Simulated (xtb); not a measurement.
xtb input (GFN2-xTB):

```bash
xtb mol.xyz --gfn 2 --ohess tight --chrg 0 --uhf 0
```
mol.xyz:
```
3

C     -0.02735837     0.02004317     0.42762812
O     -0.02153288     0.03195726     1.54259256
Mg    -0.00933212    -0.02425352    -1.95710280
```

Output:

```
           -------------------------------------------------
          |                Calculation Setup                |
           -------------------------------------------------

           -------------------------------------------------
          |                 G F N 2 - x T B                 |
           -------------------------------------------------

        Reference                      10.1021/acs.jctc.8b01176
      * Hamiltonian:
        H0-scaling (s, p, d)           1.850000    2.230000    2.230000
        zeta-weighting                 0.500000
      * Dispersion:
        s8                             2.700000
        a1                             0.520000
        a2                             5.000000
        s9                             5.000000
      * Repulsion:
        kExp                           1.500000    1.000000
        rExp                           1.000000
      * Coulomb:
        alpha                          2.000000
        third order                    shell-resolved
        anisotropic                    true
        a3                             3.000000
        a5                             4.000000
        cn-shift                       1.200000
        cn-exp                         4.000000
        max-rad                        5.000000

          ...................................................
          :                      SETUP                      :
          :.................................................:
          :  # basis functions                  18          :
          :  # atomic orbitals                  17          :
          :  # shells                            7          :
          :  # electrons                        12          :
          :  max. iterations                   250          :
          :  Hamiltonian                  GFN2-xTB          :
          :  restarted?                      false          :
          :  GBSA solvation                  false          :
          :  PC potential                    false          :
          :  electronic temp.          300.0000000     K    :
          :  accuracy                    1.0000000          :
          :  -> integral cutoff          0.2500000E+02      :
          :  -> integral neglect         0.1000000E-07      :
          :  -> SCF convergence          0.1000000E-05 Eh   :
          :  -> wf. convergence          0.1000000E-03 e    :
          :  Broyden damping             0.4000000          :
          :  net charge                          0          :
          :  unpaired electrons                  0          :
          ...................................................

 iter      E             dE          RMSdq      gap      omega  full diag
   1     -5.6991462 -0.569915E+01  0.757E+01    1.23       0.0  T
   2     -5.3750201  0.324126E+00  0.246E+01    0.00       1.0  T
   3     -6.4202367 -0.104522E+01  0.200E+01    4.21       1.0  T
   4     -6.5993084 -0.179072E+00  0.854E+00    3.77       1.0  T
   5     -6.6186946 -0.193863E-01  0.102E+01    2.32       1.0  T
   6     -6.5368341  0.818605E-01  0.943E+00    4.77       1.0  T
[...]
                 x           y           z       tot (Debye)
 q only:       -0.036       0.005      -1.219
   full:        0.323      -0.213      -0.993       2.709
molecular quadrupole (traceless):
                xx          xy          yy          xz          yz          zz
 q only:       -0.595       0.051      -0.523      -0.694       0.460       1.118
  q+dip:       -0.715       0.339      -0.322      -1.526       0.966       1.038
   full:       -0.211       1.317       1.136      -0.650       0.369      -0.925

           -------------------------------------------------
          |                Geometry Summary                 |
           -------------------------------------------------

      molecular mass/u    :       52.3151924
   center of mass at/Å    :        0.0451038      -0.0345265      -0.2803767
  moments of inertia/u·Å² :        0.6660832E+01   0.8039339E+02   0.8705422E+02
rotational constants/cm⁻¹ :        0.2530860E+01   0.2096893E+00   0.1936452E+00

 * 1 selected distances

     #   Z          #   Z                                           value/Å
     1   6 C        2   8 O                                       1.1756000 (max)

 * 1 distinct bonds (by element types)

   Z      Z             #   av. dist./Å        max./Å        min./Å
   6 C    8 O           1     1.1756000     1.1756000     1.1756000

           -------------------------------------------------
          |               Frequency Printout                |
           -------------------------------------------------
 projected vibrational frequencies (cm⁻¹)
eigval :       -0.00    -0.00    -0.00     0.00     0.00     0.00
eigval :      201.27   462.39  1853.93
 reduced masses (amu)
   1: 20.53   2: 16.34   3: 14.89   4: 16.12   5: 18.45   6: 23.31   7: 18.67   8: 14.90
   9: 13.74
 IR intensities (km·mol⁻¹)
   1:  1.99   2:  2.42   3:  2.36   4:  0.55   5:  0.42   6:  4.03   7:  9.59   8: 16.62
   9:944.06
 Raman intensities (Ä⁴*amu⁻¹)
   1:  0.00   2:  0.00   3:  0.00   4:  0.00   5:  0.00   6:  0.00   7:  0.00   8:  0.00
   9:  0.00
 output can be read by thermo (or use thermo option).
 writing <g98.out> molden fake output.
 recommended (thermochemical) frequency scaling factor: 1.0
           -------------------------------------------------
          |             Thermodynamic Functions             |
           -------------------------------------------------

cs  symmetry found (for desy threshold:  0.10E+00) used in thermo

          ...................................................
          :                      SETUP                      :
          :.................................................:
          :  # frequencies                           3      :
          :  # imaginary freq.                       0      :
          :  linear?                             false      :
          :  only rotor calc.                    false      :
          :  symmetry                               cs      :
          :  rotational number                       1      :
          :  scaling factor                  1.0000000      :
          :  rotor cutoff                   50.0000000 cm⁻¹ :
          :  imag. cutoff                  -20.0000000 cm⁻¹ :
          :.................................................:

    mode    ω/cm⁻¹     T·S(HO)/kcal·mol⁻¹    T·S(FR)/kcal·mol⁻¹   T·S(vib)
   ------------------------------------------------------------------------
       1    201.27    -0.63251 ( 99.62%)    -0.64357 (  0.38%)    -0.63255
   ------------------------------------------------------------------------

   temp. (K)  partition function   enthalpy   heat capacity  entropy
                                   cal/mol     cal/K/mol   cal/K/mol   J/K/mol
 298.15  VIB   1.80                  510.364      3.189      2.884
         ROT  0.165E+05              888.752      2.981     22.279
Note: The following floating-point exceptions are signalling: IEEE_UNDERFLOW_FLAG IEEE_DENORMAL
normal termination of xtb
         INT  0.297E+05             1399.116      6.170     25.162
         TR   0.366E+27             1481.254      4.968     37.770
         TOT                        2880.3701    11.1382    62.9318   263.3065

       T/K    H(0)-H(T)+PV         H(T)/Eh          T*S/Eh         G(T)/Eh
   ------------------------------------------------------------------------
    298.15    0.459016E-02    0.103257E-01    0.299009E-01   -0.195753E-01
   ------------------------------------------------------------------------

         :::::::::::::::::::::::::::::::::::::::::::::::::::::
         ::                  THERMODYNAMIC                  ::
         :::::::::::::::::::::::::::::::::::::::::::::::::::::
         :: total free energy          -6.681298240116 Eh   ::
         ::.................................................::
         :: total energy               -6.661722980275 Eh   ::
         :: zero point energy           0.005735492914 Eh   ::
         :: G(RRHO) w/o ZPVE           -0.025310752755 Eh   ::
         :: G(RRHO) contrib.           -0.019575259841 Eh   ::
         :::::::::::::::::::::::::::::::::::::::::::::::::::::

optimized geometry written to: xtbopt.xyz

           -------------------------------------------------
          | TOTAL ENERGY               -6.661722980275 Eh   |
          | TOTAL ENTHALPY             -6.651397325385 Eh   |
          | TOTAL FREE ENERGY          -6.681298240116 Eh   |
          | GRADIENT NORM               0.000105290400 Eh/α |
          | HOMO-LUMO GAP               1.143293002541 eV   |
           -------------------------------------------------

------------------------------------------------------------------------
------------------------------------------------------------------------
 total:
 SCF:
 ANC optimizer:
 analytical hessian:
```
